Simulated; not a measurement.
```yaml
crystal:
  periodic: [true, true, true]
  atoms:
    - {symbol: C, position_ang: [-0.818025, 1.576984, 0.497188]}
    - {symbol: Y, position_ang: [-0.416693, -0.595252, -0.571110]}
    - {symbol: N, position_ang: [1.521811, -1.432312, -0.420189]}
    - {symbol: F, position_ang: [-1.960173, -1.636886, -1.424315]}
    - {symbol: H, position_ang: [-1.162521, 2.352167, -0.188292]}
    - {symbol: H, position_ang: [-1.670426, 1.248205, 1.441804]}
    - {symbol: H, position_ang: [0.196802, 1.818289, 0.926462]}
    - {symbol: H, position_ang: [1.919262, -2.349602, -0.758451]}
    - {symbol: H, position_ang: [2.336293, -0.957021, -0.024326]}
basis:
  gaussian: {orbitals: def2-TZVPD, final_grid: {core_spheres: 5, valence_spheres: 4, degree: 11}}
magnetization: {spin_polarized: true, initial_magnetization: 0}
hamiltonian: {xc: {name: B97M-V}}
output: {forces: true}
```

```sh
$ dft run in.yaml --threads 4 --pin off --events-out ev --progress --plain --max-ram 10444MiB
```

It prints (some lines left out):

```
Error: YAML parse error: error: line 2 column 3: crystal: missing field `lattice` (a structure is typed as `lattice` and `atoms`, a molecule's as `atoms` in Å alone, or read from a run's directory, `checkpoint`)
 --> <input>:2:3
1 | crystal:
2 |   periodic: [true, true, true]
3 |   atoms:
4 |     - {symbol: C, position_ang: [-0.818025, 1.576984, 0.497188]}
```

**Question.** Something in this input is off. What?

**Answer.** The molecule is marked periodic without a cell. The input was rejected before any iteration.
